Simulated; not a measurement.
Values are calculated unless marked as measured or tabulated.
V2+, configuration [Ar] 3d2 4s1 (not the ground configuration). Code: a radial shooting solver on a logarithmic mesh with Libxc functionals. Model: scalar-relativistic Kohn-Sham, BLYP, spin-polarised, spherical densities, point nucleus; open shells are filled with parallel spins first.

Local quantities along the radius. ELF = 1/(1 + alpha^2) is the electron localisation function; alpha = (tau - tau_W)/tau_unif compares the Pauli kinetic energy density with that of the uniform gas (summed over spins); s = |grad rho|/(2 (3 pi^2)^(1/3) rho^(4/3)) is the reduced gradient. tau is taken from the large components.

r (bohr),ELF,alpha,s
0.003732,1.000,0.01551,0.4443
0.004276,1.000,0.01592,0.4405
0.00486,1.000,0.01641,0.4381
0.005568,1.000,0.01705,0.4370
0.006379,1.000,0.01786,0.4373
0.00725,1.000,0.01880,0.4389
0.008306,1.000,0.02003,0.4419
0.009517,1.000,0.02156,0.4466
0.0109,0.999,0.02350,0.4528
0.01239,0.999,0.02579,0.4605
0.0142,0.999,0.02889,0.4705
0.01627,0.999,0.03293,0.4829
0.01849,0.999,0.03791,0.4970
0.02118,0.998,0.04499,0.5149
0.02426,0.997,0.05474,0.5362
0.0278,0.995,0.06852,0.5616
0.0316,0.992,0.08709,0.5897
0.0362,0.987,0.1162,0.6241
0.04147,0.975,0.1608,0.6634
0.04714,0.951,0.2258,0.7038
0.054,0.899,0.3348,0.7471
0.06187,0.795,0.5084,0.7835
0.07088,0.626,0.7727,0.7988
0.08056,0.450,1.105,0.7751
0.0923,0.318,1.465,0.6917
0.1057,0.269,1.648,0.5554
0.1202,0.298,1.537,0.4204
0.1377,0.404,1.214,0.3230
0.1578,0.563,0.8810,0.2940
0.1807,0.707,0.6438,0.3211
0.2054,0.793,0.5105,0.3805
0.2353,0.836,0.4425,0.4689
0.2696,0.837,0.4407,0.5804
0.3064,0.787,0.5209,0.7050
0.3511,0.621,0.7817,0.8426
0.4022,0.334,1.411,0.9172
0.4608,0.156,2.329,0.7871
0.5238,0.144,2.436,0.4777
0.6001,0.296,1.543,0.2451
0.6875,0.588,0.8376,0.2328
0.7814,0.764,0.5561,0.3240
0.8952,0.823,0.4632,0.4574
1.026,0.815,0.4767,0.6113
1.175,0.749,0.5787,0.7894
1.335,0.617,0.7874,0.9809
1.53,0.415,1.187,1.190
1.753,0.254,1.715,1.340
1.992,0.207,1.958,1.365
2.283,0.268,1.654,1.335
2.615,0.434,1.141,1.428
2.996,0.628,0.7694,1.758
3.405,0.750,0.5779,2.335
3.901,0.806,0.4902,3.359
4.469,0.807,0.4883,5.113
5.08,0.757,0.5658,8.044
5.82,0.622,0.7801,13.99
6.668,0.377,1.286,26.53
7.639,0.131,2.570,55.59

On this mesh the ELF has minima near r = 0.11, 0.52, 2.0 bohr, which separate the shells, and maxima near 0.27 (0.84), 0.90 (0.82), 4.5 (0.81).

Run time: the run behind this took 0.21 s (wall time) on one thread (processor not recorded).
